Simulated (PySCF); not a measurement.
Excitations are Tamm–Dancoff values on a coarser integration grid. The basis has no diffuse functions, so Rydberg states are missing or too high.

# H8B2Sb2 (charge 0, multiplicity 1)

These are CAM-B3LYP-D3(BJ)/def2-TZVP // CAM-B3LYP-D3(BJ)/def2-SVP (PySCF) values and carry that method's errors. The relaxed structure keeps the drawn four-membered ring, [BH2-]1[SbH2+][BH2-][SbH2+]1, and is planar. The Sb2–Sb4 distance, and the angles that involve that pair, refer to a contact across the ring.

- HOMO: -8.44 eV
- dipole moment: 0.04 D
- LUMO: 0.24 eV
- HOMO–LUMO gap: 8.69 eV
- S1 excitation (TDA): 5.56 eV
- S1 oscillator strength: 0.000
- T1 excitation (TDA): 4.96 eV
- S1–T1 gap (TDA): 0.60 eV
- vertical ionisation energy (Delta-SCF): 9.02 eV
- total energy: -14555.69 eV
- cost: very roughly 11 core-minutes

Distances (Å): B1–Sb2 2.300, B1–Sb4 2.300, B1–H5 1.208, B1–H6 1.207, Sb2–B3 2.300, Sb2–Sb4 3.175, Sb2–H7 1.691, Sb2–H8 1.691, B3–Sb4 2.300, B3–H9 1.208, B3–H10 1.207, Sb4–H11 1.691, Sb4–H12 1.691. Angles (°): Sb2–B1–Sb4 87.3, Sb2–B1–H5 111.8, Sb2–B1–H6 112.6, Sb4–B1–H5 111.8, Sb4–B1–H6 112.6, H5–B1–H6 117.1, B1–Sb2–B3 92.7, B1–Sb2–Sb4 46.4, B1–Sb2–H7 116.5, B1–Sb2–H8 116.6, B3–Sb2–Sb4 46.4, B3–Sb2–H7 116.4, B3–Sb2–H8 116.6, Sb4–Sb2–H7 129.4, Sb4–Sb2–H8 131.3, H7–Sb2–H8 99.3, Sb2–B3–Sb4 87.3, Sb2–B3–H9 111.8, Sb2–B3–H10 112.6, Sb4–B3–H9 111.8, Sb4–B3–H10 112.6, H9–B3–H10 117.1, B1–Sb4–Sb2 46.4, B1–Sb4–B3 92.7, B1–Sb4–H11 116.4, B1–Sb4–H12 116.6, Sb2–Sb4–B3 46.4, Sb2–Sb4–H11 129.4, Sb2–Sb4–H12 131.3, B3–Sb4–H11 116.4, B3–Sb4–H12 116.6, H11–Sb4–H12 99.4.
